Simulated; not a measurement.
Results of a calculation; reference values are marked as such.
Pd V, configuration [Kr] 4d6 (the NIST ground configuration).

Level of theory: scalar-relativistic Kohn-Sham, LDA (Slater exchange, Perdew-Wang correlation), spin-unpolarised, spherical densities, point nucleus (a radial shooting solver on a logarithmic mesh with Libxc functionals).

Energy parts (eV):
part                       energy
total                 -137061.589
kinetic                142137.952
electron-nucleus      -328870.913
Hartree                 53401.281
exchange-correlation    -3729.909

Orbitals (lengths in bohr, moments of r in powers of bohr; r(max) is where P^2 peaks; r(90%) holds 90 % of the orbital's charge):
orbital  occ.  eigenvalue (eV)  r(90%)     <r^2>   r(max)
1s          2        -24195.49  0.0572  0.001374  0.02068
2s          2        -3584.983   0.214   0.02260   0.1169
2p          6        -3222.466   0.196   0.01779  0.09341
3s          2        -694.6959   0.560    0.1651   0.3422
3p          6        -575.5464   0.571    0.1670   0.3352
3d         10        -385.7714   0.567    0.1527   0.2818
4s          2        -143.0901    1.35    0.9815   0.8460
4p          6        -108.2252    1.49     1.169   0.9004
4d          6         -57.4673    1.92     1.831    1.041

The highest occupied level is 4d at -57.467 eV. The density falls to 0.001 e/bohr^3 at r = 2.94 bohr. For comparison, the ionisation energy in NIST's Atomic Spectra Database is 61 eV (theoretical). In exact Kohn-Sham theory the highest level is minus the ionisation energy, but local and semilocal functionals leave it too shallow, through self-interaction and a potential that decays too fast; potentials with the right tail come closer.

Beside tabulated values, note that spin-unpolarised runs miss the spin-polarisation part of the exchange energy of open shells.

The run behind this needed 0.11 s of wall time on one thread (processor not recorded).
